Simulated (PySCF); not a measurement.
PySCF input (TPSSh/def2-TZVPD):

```python
from pyscf import gto, scf, dft

mol = gto.M(
    atom='''
    Ge    0.14873945   -0.02319735    0.18657275
    O     0.91303674    0.23121470   -1.31521284
    O    -1.50799452   -0.13842532    0.56892185
    ''',
    basis='def2-tzvpd',
    charge=-1,
    spin=1,
    verbose=4,
)

mf = dft.UKS(mol, xc='tpssh').density_fit(auxbasis='def2-universal-jkfit')
mf.grids.level = 3
mf.conv_tol = 1e-9
mf.max_cycle = 100
mf.max_memory = 1500
mf.kernel()
if not mf.converged:
    mf = mf.newton()
    mf.kernel(mf.make_rdm1())
for _ in range(2):
    mo, _, stable, _ = mf.stability(return_status=True)
    if stable:
        break
    mf.kernel(mf.make_rdm1(mo, mf.mo_occ))
mf.analyze()
```

Output:

```
PySCF version 2.14.0

[INPUT] verbose = 4
[INPUT] num. atoms = 3
[INPUT] num. electrons = 49
[INPUT] charge = -1
[INPUT] spin (= nelec alpha-beta = 2S) = 1
[INPUT] symmetry False subgroup None
[INPUT] Mole.unit = angstrom
[INPUT] Symbol           X                Y                Z      unit          X                Y                Z       unit  Magmom
[INPUT]  1 Ge     0.148739450000  -0.023197350000   0.186572750000 AA    0.281076824418  -0.043836638316   0.352571399807 Bohr   0.0
[INPUT]  2 O      0.913036740000   0.231214700000  -1.315212840000 AA    1.725389380266   0.436932458973  -2.485392063111 Bohr   0.0
[INPUT]  3 O     -1.507994520000  -0.138425320000   0.568921850000 AA   -2.849696640145  -0.261585943505   1.075106482781 Bohr   0.0

nuclear repulsion = 169.945004449913
number of shells = 46
number of NR pGTOs = 216
number of NR cGTOs = 134
basis = def2-tzvpd
ecp = {}

******** <class 'pyscf.df.df_jk.DFUKS'> ********
method = DFUKS
initial guess = minao
damping factor = 0
level_shift factor = 0
DIIS = <class 'pyscf.scf.diis.CDIIS'>
diis_start_cycle = 1
diis_space = 8
diis_damp = 0
SCF conv_tol = 1e-09
SCF conv_tol_grad = None
SCF max_cycles = 100
direct_scf = False
number electrons alpha = 25  beta = 24
XC library pyscf.dft.libxc version 7.1.2
    S. Lehtola, C. Steigemann, M. J. T. Oliveira, and M. A. L. Marques,  SoftwareX 7, 1–5 (2018)
XC functionals = tpssh
    V. N. Staroverov, G. E. Scuseria, J. Tao, and J. P. Perdew,  J. Chem. Phys. 119, 12129 (2003)
radial grids:
    Treutler-Ahlrichs [JCP 102, 346 (1995); DOI:10.1063/1.469408] (M4) radial grids

becke partition: Becke, JCP 88, 2547 (1988); DOI:10.1063/1.454033
pruning grids: <function nwchem_prune>
grids dens level: 3
symmetrized grids: False
atomic radii adjust function: <function treutler_atomic_radii_adjust>
small_rho_cutoff = 0
Set gradient conv threshold to 3.16228e-05
tot grids = 48808
******** <class 'pyscf.df.df.DF'> ********
auxbasis = def2-universal-jkfit
init E= -2226.88771511835
  alpha nocc = 25  HOMO = -0.22811140066176  LUMO = -0.0817671712570771
  beta  nocc = 24  HOMO = -0.397509046037955  LUMO = -0.228111400661767

WARN: HOMO -0.22811140066176 >= LUMO -0.228111400661767

cycle= 1 E= -2226.97392811648  delta_E= -0.0862  |g|= 1.21  |ddm|= 1.28
  alpha nocc = 25  HOMO = 0.19009044975137  LUMO = 0.2099548065679
[...]
  beta  nocc = 24  HOMO = -0.0437483311962155  LUMO = 0.0600978825601786
  HOMO = -0.0124471161678  LUMO = 0.0600978825602  gap/eV = 1.97405
Extra cycle  E= -2227.51537368827  delta_E= 3.37e-11  |g|= 1.06e-05  |ddm|= 1.3e-05
converged SCF energy = -2227.51537368827  <S^2> = 0.75667404  2S+1 = 2.0066629
uhf_internal: lowest eigs of H = [0.12046353 0.13223789 0.20549603]
<class 'pyscf.df.df_jk.DFUKS'> wavefunction is stable in the internal stability analysis
**** SCF Summaries ****
Total Energy =                       -2227.515373688268028
Nuclear Repulsion Energy =             169.945004449913085
One-electron Energy =                -3452.103885199901470
Two-electron Energy =                 1054.643507061720356
Two-electron Coulomb Energy =         1150.992125769756058
DFT Exchange-Correlation Energy =      -96.348618708035701
HOMO-LUMO gap [eV] =                     1.974049964206628
**** MO energy ****
                             alpha | beta                alpha | beta
MO #1   energy= -398.263977559981  | -398.263515128267  occ= 1 | 1
MO #2   energy= -49.375647827256   | -49.3750453233349  occ= 1 | 1
MO #3   energy= -43.8696547690402  | -43.8694337668843  occ= 1 | 1
MO #4   energy= -43.8677219035074  | -43.8670168964136  occ= 1 | 1
MO #5   energy= -43.8653518676783  | -43.8642890393577  occ= 1 | 1
MO #6   energy= -18.8276916098174  | -18.8194627092146  occ= 1 | 1
MO #7   energy= -18.8276889146186  | -18.8194614023305  occ= 1 | 1
MO #8   energy= -5.94806727432312  | -5.94670038438449  occ= 1 | 1
MO #9   energy= -4.11938138343237  | -4.11819229986261  occ= 1 | 1
MO #10  energy= -4.11422366952779  | -4.11174668810101  occ= 1 | 1
MO #11  energy= -4.10822312026226  | -4.10772399060442  occ= 1 | 1
MO #12  energy= -0.957571431150034 | -0.954948037013762 occ= 1 | 1
MO #13  energy= -0.951762949381679 | -0.949556353856535 occ= 1 | 1
MO #14  energy= -0.9514401977642   | -0.94907511284476  occ= 1 | 1
MO #15  energy= -0.948855247214474 | -0.947157263081798 occ= 1 | 1
MO #16  energy= -0.947388986398267 | -0.945480831364616 occ= 1 | 1
MO #17  energy= -0.681998351023858 | -0.662884031642452 occ= 1 | 1
MO #18  energy= -0.664498090658612 | -0.644025820737653 occ= 1 | 1
MO #19  energy= -0.238887726862409 | -0.215478757634806 occ= 1 | 1
MO #20  energy= -0.13777932978601  | -0.102809022621428 occ= 1 | 1
MO #21  energy= -0.104283332812581 | -0.0948807891425971 occ= 1 | 1
MO #22  energy= -0.10061918872433  | -0.0878545675036271 occ= 1 | 1
MO #23  energy= -0.0589435584788466 | -0.0539812735626816 occ= 1 | 1
MO #24  energy= -0.0564764145315036 | -0.0437483311962155 occ= 1 | 1
MO #25  energy= -0.0124471161677704 | 0.0600978825601786 occ= 1 | 0
MO #26  energy= 0.133371987090385  | 0.149528067298203  occ= 0 | 0
MO #27  energy= 0.157432815014501  | 0.166706430552149  occ= 0 | 0
MO #28  energy= 0.183878399340223  | 0.1909406083351    occ= 0 | 0
MO #29  energy= 0.186906405475939  | 0.193015136813538  occ= 0 | 0
MO #30  energy= 0.221033397341868  | 0.225218242753931  occ= 0 | 0
MO #31  energy= 0.226705794136308  | 0.233396329442855  occ= 0 | 0
MO #32  energy= 0.228677063972993  | 0.236693918720696  occ= 0 | 0
MO #33  energy= 0.239688398741557  | 0.245580385699013  occ= 0 | 0
MO #34  energy= 0.246689580967106  | 0.248354664376887  occ= 0 | 0
MO #35  energy= 0.254304262690935  | 0.259505772017556  occ= 0 | 0
MO #36  energy= 0.275254611785503  | 0.280703643447674  occ= 0 | 0
MO #37  energy= 0.287144931763181  | 0.293864344675125  occ= 0 | 0
MO #38  energy= 0.316822601851886  | 0.319966473051777  occ= 0 | 0
MO #39  energy= 0.336870025036345  | 0.340580550625737  occ= 0 | 0
MO #40  energy= 0.357128560178334  | 0.362215783357191  occ= 0 | 0
MO #41  energy= 0.40049586630805   | 0.408625129564358  occ= 0 | 0
MO #42  energy= 0.41143481864196   | 0.428554627728718  occ= 0 | 0
MO #43  energy= 0.493579679528819  | 0.505749178279519  occ= 0 | 0
MO #44  energy= 0.504018554267564  | 0.515504482381082  occ= 0 | 0
MO #45  energy= 0.556149682796817  | 0.560805673445967  occ= 0 | 0
MO #46  energy= 0.559353959986322  | 0.562100888396762  occ= 0 | 0
MO #47  energy= 0.561263579330566  | 0.56730044696725   occ= 0 | 0
MO #48  energy= 0.573442240292106  | 0.583359631473473  occ= 0 | 0
MO #49  energy= 0.5829873461658    | 0.588380772457735  occ= 0 | 0
MO #50  energy= 0.609024122336897  | 0.614943313699156  occ= 0 | 0
MO #51  energy= 0.618216214955811  | 0.627009140569778  occ= 0 | 0
MO #52  energy= 0.630344756767009  | 0.632949166074389  occ= 0 | 0
MO #53  energy= 0.640540311985544  | 0.641984057692154  occ= 0 | 0
MO #54  energy= 0.662676499453282  | 0.673707037815996  occ= 0 | 0
MO #55  energy= 0.676340916358875  | 0.67969772594189   occ= 0 | 0
MO #56  energy= 0.688141085940162  | 0.693395249201469  occ= 0 | 0
MO #57  energy= 0.692420985487064  | 0.696763085994118  occ= 0 | 0
MO #58  energy= 0.727278763086686  | 0.737463238229598  occ= 0 | 0
MO #59  energy= 0.77531797980464   | 0.783249574276397  occ= 0 | 0
MO #60  energy= 0.821188634288134  | 0.831832663017522  occ= 0 | 0
MO #61  energy= 0.873333885765526  | 0.878945058204856  occ= 0 | 0
MO #62  energy= 0.918460418312783  | 0.928377797659317  occ= 0 | 0
MO #63  energy= 0.948443630906741  | 0.951597089868398  occ= 0 | 0
MO #64  energy= 0.956650356966624  | 0.96276762966587   occ= 0 | 0
MO #65  energy= 1.00928748175919   | 1.01735660440865   occ= 0 | 0
MO #66  energy= 1.0110726143174    | 1.02008164414499   occ= 0 | 0
MO #67  energy= 1.11161065292341   | 1.1189327870356    occ= 0 | 0
MO #68  energy= 1.19687356559617   | 1.20793654960762   occ= 0 | 0
MO #69  energy= 1.20183961591593   | 1.21251046757541   occ= 0 | 0
MO #70  energy= 1.20899019392785   | 1.21266712569937   occ= 0 | 0
MO #71  energy= 1.22962030937234   | 1.23048866475397   occ= 0 | 0
MO #72  energy= 1.24827855731838   | 1.25313590647569   occ= 0 | 0
MO #73  energy= 1.2958850412348    | 1.31338177506898   occ= 0 | 0
MO #74  energy= 1.31031451805378   | 1.31936388430088   occ= 0 | 0
MO #75  energy= 1.333145968631     | 1.34029558211188   occ= 0 | 0
MO #76  energy= 1.33490460858829   | 1.34890847598137   occ= 0 | 0
MO #77  energy= 1.43431346102761   | 1.43886664741126   occ= 0 | 0
MO #78  energy= 1.4592755346349    | 1.46705335791382   occ= 0 | 0
MO #79  energy= 1.47051564500124   | 1.47831455725428   occ= 0 | 0
MO #80  energy= 1.58054650933226   | 1.5954202194925    occ= 0 | 0
MO #81  energy= 1.74929585731429   | 1.75861874018158   occ= 0 | 0
MO #82  energy= 1.95869037873081   | 1.96324744511321   occ= 0 | 0
MO #83  energy= 1.96902460734552   | 1.98010850877425   occ= 0 | 0
MO #84  energy= 2.00708431352521   | 2.01522263405471   occ= 0 | 0
MO #85  energy= 2.02855658345285   | 2.03445065621948   occ= 0 | 0
MO #86  energy= 2.10177603517829   | 2.11832509109291   occ= 0 | 0
MO #87  energy= 2.21663022543049   | 2.22922091694832   occ= 0 | 0
MO #88  energy= 2.24667471173254   | 2.25311668237276   occ= 0 | 0
MO #89  energy= 2.34945776653945   | 2.36269326839939   occ= 0 | 0
MO #90  energy= 2.36576898632716   | 2.38267868874204   occ= 0 | 0
MO #91  energy= 2.41799396682747   | 2.42892499558085   occ= 0 | 0
MO #92  energy= 2.90785618355269   | 2.91186845298837   occ= 0 | 0
MO #93  energy= 2.9128180909269    | 2.91780927179361   occ= 0 | 0
MO #94  energy= 2.91390971170162   | 2.91883334797534   occ= 0 | 0
MO #95  energy= 2.93156986363331   | 2.94345404896877   occ= 0 | 0
MO #96  energy= 2.93935744568239   | 2.94352069461545   occ= 0 | 0
MO #97  energy= 2.99882329569025   | 3.00632387471214   occ= 0 | 0
MO #98  energy= 3.09840490337354   | 3.1042390658684    occ= 0 | 0
MO #99  energy= 3.11486073842499   | 3.13452693746752   occ= 0 | 0
MO #100 energy= 3.16973722766134   | 3.18120966092973   occ= 0 | 0
MO #101 energy= 3.24450080308411   | 3.26072810835166   occ= 0 | 0
MO #102 energy= 3.31168756540418   | 3.32331195806221   occ= 0 | 0
MO #103 energy= 3.76037421738219   | 3.77644861599415   occ= 0 | 0
MO #104 energy= 3.78248712986867   | 3.79996115736351   occ= 0 | 0
[...]
```
